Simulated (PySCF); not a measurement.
C2H8Ge2OSe.
Atom-mapped SMILES: `[O:1]=[CH:2][C@H:3]([GeH3:4])[GeH2:5][SeH:6]` (hydrogens: H7 on C2; H8 on C3; H9, H10, H11 on Ge4; H12, H13 on Ge5; H14 on Se6)

Torsions of this conformer, `[O:1]=[CH:2][C@H:3]([GeH3:4])[GeH2:5][SeH:6]`: O1–C2–C3–Ge4 96°, C2–C3–Ge5–Se6 -166°, H–Se6–Ge5–C3 -167°.

The closed-shell ground state was solved at several levels (PySCF, density fitting, gas phase). Isolated species at its GFN2-xTB geometry (one conformer only). Relativistic effects, spin–orbit coupling among them, are left out although an element past zinc is present.

```tsv
level	basis functions	HOMO (eV)	LUMO (eV)	gap (eV)	dipole (D)
wB97X-D/def2-SVPD	244	-8.71	0.56	9.27	1.89
B3LYP/pcJ-1 (pcSseg-1 on Ge, pcSseg-1 on Se)	284	-6.58	-1.34	5.24	1.76
```

(1) What might PBE0/pcSseg-1 (214 basis functions) give for the same quantities?

(2) Over all these levels, which gives the widest orbital gap and which the narrowest?

(3) How far do the dipole and the HOMO energy spread over the levels?

Results:

(1) HOMO -6.86 eV, LUMO -1.11 eV, gap 5.75 eV, dipole 1.69 D.

(2) wB97X-D/def2-SVPD (range-separated hybrid) has the widest, 9.27 eV, and B3LYP/pcJ-1 (pcSseg-1 on Ge, pcSseg-1 on Se) (global hybrid, 20 % exact exchange) the narrowest, 5.24 eV. Functional and basis both differ between the two, so the spread mixes both effects.

(3) The dipole runs from 1.69 to 1.89 D (mean 1.78 D) and the HOMO from -8.71 to -6.58 eV.

Timing: 3 timed runs behind this (inputs of 14 atoms) took 93 s to 2.8 min of wall time each, on one thread of Intel Xeon at 2.7 GHz. Of these: PBE0/pcSseg-1 NMR shielding, 93 s; TDDFT wB97X-D/def2-SVPD, 2.2 min. This isn't a like-for-like benchmark. The hosts were shared, so the times are rough.
